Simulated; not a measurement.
Computed with an electronic-structure code on PBE0-D4/def2-TZVP structures; ΔE is electronic, products minus reactants. CCSD(T)/CBS adds triple-zeta CCSD(T) − MP2 to the extrapolated MP2 energy (def2 sets, frozen cores). This one scheme is used for every species. DFT in def2-TZVPP. Elements past krypton have def2 core potentials. For Te outer-core shells are correlated without core-valence functions, which leaves a few kJ/mol of doubt a bond.

Reaction (hydrogenolysis of a Te–C bond): `FC1N=C1[TeH]` + H₂ → H₂Te + `FC1C=N1`

Question: Is it downhill or uphill in electronic energy at CCSD(T)/CBS, and by how much? (Estimate.)

Answer: Computed: Downhill: ΔE = -0.28 eV.

Question: What do these levels give: B2PLYP, PBE0, CAM-B3LYP, CCSD/def2-SVP, HF/CBS(def2), CCSD/CBS(def2)? (Estimate.)

Answer: Computed: B2PLYP -0.31, PBE0 -0.34, CAM-B3LYP -0.43, CCSD/def2-SVP -0.56, HF/CBS(def2) -0.64, CCSD/CBS(def2) -0.37 eV.

Largest T1 diagnostic among the species: 0.013.

From BLYP to BHLYP (50 % exact exchange), in def2-TZVPP and without D4, ΔE moves by −0.20 eV. Leaving LDA and LC-ωPBE aside and taking each functional with its dispersion term where it has one, the values, not all of them listed here, spread over 0.27 eV, from BHLYP-D4 to revPBE-D4. The D4 term adds +0.11 eV with B3LYP and +0.06 eV with PBE0; it sums over pairs of atoms, weighted by their polarisabilities, and B3LYP, whose exchange is more repulsive, gets the larger term.

B3LYP here is the variant with VWN-RPA as its local correlation; programs differ in this.

Wall times of runs on species here (2 to 7 atoms): revPBE-D4/def2-TZVPP single point (4 runs), 0.1 to 1.6 s each; PBE0-D4/def2-TZVPP single point (4 runs), 0.05 to 2.3 s each; LC-wPBE/def2-TZVPP single point (2 runs), 1.5 to 2.1 s each; PBE0-D4/def2-TZVP vibrational analysis (4 runs), 0.15 to 85 s each. They ran on 2 to 4 threads of Arm Neoverse V1 (where recorded). Some hosts were shared with other jobs. The program was a development build.
